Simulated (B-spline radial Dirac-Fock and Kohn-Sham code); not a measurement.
**Magnetic form factor of the 5d shell of Bk²⁸⁺**

System: Bk²⁸⁺, configuration [Xe] 4f14 5d1.

Input of the calculation (task.json; shells as n, l, electrons):

```json
{"items": [{
  "Z": 97,
  "q": 28,
  "cfg": [[1, 0, 2], [2, 0, 2], [2, 1, 6], [3, 0, 2], [3, 1, 6], [3, 2, 10], [4, 0, 2], [4, 1, 6], [4, 2, 10], [4, 3, 14], [5, 0, 2], [5, 1, 6], [5, 2, 1]],
  "A": 247,
  "rrms": 5.8153,
  "do": ["scatter"],
  "s": [0.0, 0.06, 0.07, 0.09, 0.11, 0.13, 0.17, 0.21, 0.26, 0.33, 0.41, 0.51, 0.63, 0.79, 0.99, 1.23, 1.54, 1.92, 2.4, 3.0, 3.74, 4.67, 5.83],
  "pz": [0, 0.1, 0.2, 0.3, 0.4, 0.5, 0.6, 0.8, 1.0, 1.2, 1.4, 1.6, 1.8, 2.0, 2.5, 3.0, 4.0, 5.0, 7.0, 10.0, 15.0, 20.0, 30.0, 40.0, 60.0, 100.0],
  "hv_scatter": [2000, 5000, 17479.3, 20000, 30000, 50000, 500000, 1000000]
}]}
```

Run with: `python xray_run.py task.json out`

These are calculated numbers from a radial finite-basis atomic code; the model is configuration-average Dirac-Fock orbitals. ⟨j_K⟩ is the integral of the 5d radial density with the spherical Bessel function j_K(4πsr), s = sin θ/λ.

```csv
s (Å⁻¹),⟨j0⟩,⟨j2⟩,⟨j4⟩
0,1.0000,0.0000,0.0000
0.06,0.9863,0.0055,0.0000
0.07,0.9814,0.0074,0.0000
0.09,0.9694,0.0122,0.0000
0.11,0.9546,0.0180,0.0001
0.13,0.9370,0.0249,0.0002
0.17,0.8943,0.0414,0.0006
0.21,0.8425,0.0611,0.0014
0.26,0.7673,0.0888,0.0031
0.33,0.6483,0.1301,0.0075
0.41,0.5037,0.1755,0.0161
0.51,0.3295,0.2198,0.0327
0.63,0.1566,0.2441,0.0597
0.79,0.0148,0.2237,0.0990
0.99,-0.0315,0.1429,0.1322
1.23,0.0090,0.0426,0.1270
1.54,0.0558,-0.0104,0.0698
```

Radial moments of the shell: ⟨r²⟩ = 0.5194, ⟨r⁴⟩ = 0.3734, ⟨r⁶⟩ = 0.3401 in powers of bohr.
